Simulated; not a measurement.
Ideal-gas functions of `O[SiH](O)Br` at 298.15 K and 1 bar, from a frequency run at PBE0-D4/def2-TZVP.

Molar mass 143.01 g/mol, point group C1 (symmetry number 1), electronic degeneracy 1, moments of inertia 74.382, 247.989, 299.621 u Å². Harmonic wavenumbers (cm⁻¹, unscaled): 170, 177, 238, 282, 360, 434, 769, 795, 842, 859, 917, 995, 2303, 3915, 3926.

Use S(trans) = R[1.5 ln M + 2.5 ln T − 1.1517]; rotational temperatures θ = 24.2544 K / I; S(rot) = R[ln(√π/σ · √(T³/θAθBθC)) + 1.5]; for each mode x = 1.438777 ν̃/T, S = R[x/(eˣ − 1) − ln(1 − e⁻ˣ)] and H = RT x/(eˣ − 1); 1 cm⁻¹ = 0.0119627 kJ/mol; R = 8.31446 J/(mol·K).

Question: By hand: the entropy, in J/(mol·K).

Answer: Translation 170.8. Rotation: θ = 0.3261, 0.0978, 0.081 K, giving 113.1. Vibration, mode by mode: 10.19, 9.87, 7.61, 6.37, 4.69, 3.54, 0.98, 0.88, 0.74, 0.69, 0.55, 0.40, 0.00, 0.00, 0.00, in all 46.5. Electronic 0.0. Sum 330.4 J/(mol·K).

Question: By hand: H − E and G − E in kJ/mol, counted from the electronic energy.

Answer: Zero-point energy ½ × 16982 × 0.0119627 = 101.6; thermal vibration 8.3; translation, rotation and pV give 4 RT = 9.9. H − E = 119.8 kJ/mol, and G − E = 119.8 − 298.15 × 330.4/1000 = 21.3 kJ/mol.

Vibration gives 14 % of the entropy. The sum counts one conformer and one mirror image; others add a mixing term.

Wall times of runs on this molecule (7 atoms): PBE0-D4/def2-TZVP relaxation, 38 s; PBE0-D4/def2-TZVP vibrational analysis, 2.4 min. They ran on 2 threads (processor not recorded). The program was a development build.
